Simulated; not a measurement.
The darmstadtium anion Ds- inside a hard spherical wall (all orbitals vanish at R), configuration held at [Rn] 5f14 6d9 7s2 and not refilled when levels cross. Method: scalar-relativistic Kohn-Sham, LDA (Slater exchange, Perdew-Wang correlation), spin-polarised, spherical densities, finite nucleus; open shells are filled with parallel spins first (spin-orbit coupling, left out, can overturn this in heavy ions); Fermi nuclear charge, rms radius 6.05 fm (estimated from 0.836 A^(1/3) + 0.57 fm); computed with a radial shooting solver on a logarithmic mesh with Libxc functionals. Eigenvalues in eV for spin up, with the zero of energy where the potential of the charges vanishes at infinity; a dash marks a level that is unbound or too diffuse for the functional's potential to be trusted. A positive occupied level is held by the wall or, in an anion where self-interaction has pushed it up, behind a barrier. The pressure on the wall is -dE/dV.

R (bohr)	E (hartree)	kinetic (hartree)	e(5f)	e(6p)	e(7s)	e(6d)	e(7p, empty)	e(7d, empty)	pressure (GPa)
20	-44653.4151	58150.860	-48.788	-46.000	-1.619	0.956	2.548	2.935	< 0.0001
15	-44653.4150	58150.860	-48.774	-45.986	-1.608	0.969	3.243	4.175	0.000271
12	-44653.4148	58150.861	-48.736	-45.948	-1.579	1.003	3.758	5.513	0.00316
8	-44653.4078	58150.908	-48.301	-45.519	-1.248	1.388	5.215	9.812	0.254
7	-44653.3954	58150.988	-47.827	-45.057	-0.878	1.800	6.167	12.317	0.972
6	-44653.3570	58151.218	-46.789	-44.054	-0.044	2.689	7.943	16.518	4.26
4	-44652.6963	58154.428	-38.412	-36.292	7.778	9.829	21.463	42.026	149
3	-44650.0448	58165.625	-22.476	-22.425	28.072	24.750	53.362	90.390	1500
1.5	-44556.2848	58514.273	126.71	144.71	407.57	243.35	531.07	650.91	307000

Cost: 9 timed runs behind this took 0.34 to 0.45 s of wall time each (median 0.41 s), on one thread (processor not recorded).
